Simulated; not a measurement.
Compare A (`B[SiH2]/C=C/O`) with its isomer B (`C=C(O)B[SiH3]`).

Gas-phase electronic energies from the program, PBE0-D4/def2-TZVP geometries. CBS: MP2 limit from def2 TZ/QZ plus the TZ coupled-cluster correction, frozen cores. DFT in def2-TZVPP. B3LYP here is the variant with VWN-RPA as its local correlation; programs differ in this. One conformer a species, not always the lowest.

Task: Which isomer does CCSD(T)/CBS put lower? Give the gap. (Estimate.)

Result: the program gave: B, by 8.5 kcal/mol.

Task: Give E(B) − E(A) in kcal/mol with HF/def2-TZVPP, CCSD/def2-TZVPP, PBE0-D4, r2SCAN-D4, B3LYP, ωB97M-V, MP2/def2-TZVPP. (Best estimate.)

Result: The calculation gave: HF/def2-TZVPP -21.3, CCSD/def2-TZVPP -10.4, PBE0-D4 -4.2, r2SCAN-D4 -4.1, B3LYP -11.5, ωB97M-V -6.3, MP2/def2-TZVPP -3.9. None reverses the order clearly.

Largest T1 diagnostic: 0.014.

In def2-TZVPP, CCSD(T) changes the Hartree–Fock value by +12.7 kcal/mol (the triples alone add +1.9 kcal/mol) and MP2 changes it by +17.3 kcal/mol.

Wall times of runs on species here (12 atoms): PBE0-D4/def2-TZVPP single point (2 runs), 2.3 to 2.8 s each; CCSD(T)/def2-TZVPP single point (2 runs), 1.9 to 2.4 min each. They ran on 4 threads of Arm Neoverse V1 or Arm Neoverse V2. The hosts were shared with other jobs. The program was a development build.
